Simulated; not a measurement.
Reaction (germylene formation by 1,1-elimination): `c1cc[c]([GeH2][c]2ccccc2)cc1` → `[GeH2]` + `c1ccc(-c2ccccc2)cc1`

Isolated molecules relaxed with PBE0-D4/def2-TZVP; ΔE leaves out vibrations. CCSD(T)/CBS is the MP2 limit (def2-TZVPP, def2-QZVPP) plus CCSD(T) − MP2 in def2-TZVPP, frozen cores. Functionals use def2-TZVPP. HSE06 is defined as in plane-wave codes. For Ge outer-core shells are correlated without core-valence functions, which leaves a few kJ/mol of doubt a bond. Scalar relativity is left out up to krypton. One conformer a species, not always the lowest.

CCSD(T)/CBS gives +161.4 kJ/mol.

**Question.** Another level gave +125.1 kJ/mol. Which?
A. HSE06-D4/def2-TZVPP
B. BLYP-D4/def2-TZVPP
C. r2SCAN0-D4/def2-TZVPP
D. B2PLYP/def2-TZVPP

**Answer.** B. BLYP-D4 125.1, B2PLYP 145.3, HSE06-D4 154.9, r2SCAN0-D4 162.2 kJ/mol.

Largest T1 diagnostic among the species: 0.012.

From BLYP to BHLYP (50 % exact exchange), in def2-TZVPP and without D4, ΔE moves by +23.4 kJ/mol. The D4 term adds +14.6 kJ/mol with B3LYP and +8.3 kJ/mol with PBE0; it sums over pairs of atoms, weighted by their polarisabilities, and B3LYP, whose exchange is more repulsive, gets the larger term.

B3LYP here is the variant with VWN-RPA as its local correlation; programs differ in this.

CCSD(T)/CBS has its own doubt, a few kJ/mol and more with outer-core shells, so smaller differences from it don't rank the levels.

Wall-clock times of runs on species here (3 to 25 atoms): PBE0-D4/def2-TZVP vibrational analysis, 3 s on 2 threads; CCSD(T)/def2-TZVPP single point (3 runs), 1.2 to 77 s each on 2 to 11 threads, plus one NVIDIA H100 GPU for 2 of the runs. The processor was AMD EPYC 7R13 (where recorded). Some hosts and some GPUs were shared, and the program was a development build.
